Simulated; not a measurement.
Reactions of C₂H₈GaN, SMILES `C[N](C)[GaH2]`.

Isolated molecules relaxed with PBE0-D4/def2-TZVP; ΔE leaves out vibrations. CBS: MP2 limit from def2 TZ/QZ plus the TZ coupled-cluster correction, frozen cores. This one scheme is used for every species, atoms too. Functionals use def2-TZVPP. B3LYP here is the variant with VWN-RPA as its local correlation; programs differ in this. Open shells (•) are unrestricted, without spin–orbit coupling. Spin–orbit coupling would lower the free atoms: a little for Cl. def2 core potentials past Kr. Bonds to Ga, Ge, Se, W are less sure, by a few kJ/mol each and by 10 to 20 or more in all where they break to atoms, as the def2 sets lack core-valence functions. Scalar relativity is left out up to krypton. Each species was taken in one conformer, which may not be the lowest.

| reaction | HF/CBS(def2) (eV) | PBE-D4 (eV) | B2PLYP (eV) | B3LYP-D4 (eV) | CCSD(T)/CBS(def2) (eV) |
| --- | --- | --- | --- | --- | --- |
| `C[N](C)[GaH2]` + `CCCCCCC` → `CCCCCC(C)C` + `C[NH][GaH2]` | -0.27 | -0.26 | -0.27 | -0.26 | -0.33 |
| `C[N](C)[GaH2]` + `C[SiH3]` → `[SiH3][CH2][GaH2]` + `CNC` | 0.52 | 0.61 | 0.64 | 0.64 | 0.61 |
| `C[N](C)[GaH2]` + `BO` → `B[O][GaH2]` + `CNC` | -0.35 | 0.02 | -0.09 | -0.07 | 0.01 |
| `C[N](C)[GaH2]` + H₂Se → `[GaH2][SeH]` + `CNC` | -0.83 | -0.63 | -0.63 | -0.62 | -0.60 |
| `C[N](C)[GaH2]` + `[OH][GeH2][SeH]` → `C[Se][GeH2][OH]` + `C[NH][GaH2]` | -0.21 | -0.20 | -0.22 | -0.20 | -0.22 |
| `C[N](C)[GaH2]` + `[SiH3]`• → `C[N](C)[GaH]`• + SiH₄ | -0.45 | -0.40 | -0.44 | -0.44 | -0.36 |
| `C[N](C)[GaH2]` + `B1CN1` → `[GaH2][N]1BC1` + `CNC` | -0.36 | -0.06 | -0.14 | -0.12 | -0.10 |
| `C[N](C)[GaH2]` + Cl• → `C[N](C)[GaH]`• + HCl | -0.48 | -1.05 | -0.85 | -0.86 | -0.81 |
| `C[N](C)[GaH2]` + `CCCCC` → `CCCC(C)C` + `C[NH][GaH2]` | -0.27 | -0.26 | -0.27 | -0.26 | -0.33 |
| `C[N](C)[GaH2]` + `[NH2][W]([OH])(=[S])=[S]` → `C[O][W]([NH2])(=[S])=[S]` + `C[NH][GaH2]` | 0.03 | 0.17 | 0.12 | 0.12 | 0.18 |

Largest T1 diagnostic: 0.022, for `[NH2][W]([OH])(=[S])=[S]`.

Wall-clock times of runs on species here (2 to 26 atoms): PBE-D4/def2-TZVPP single point (23 runs), 0.25 to 14 s each on 2 to 8 threads, plus one NVIDIA H100 GPU for 4 of the runs; PBE0-D4/def2-TZVP vibrational analysis (17 runs), 1.5 s to 3.5 min each on 2 to 8 threads. They ran on various AMD EPYC, Arm Neoverse and Intel Xeon processors (where recorded). Some hosts and some GPUs were shared, and the program was a development build.
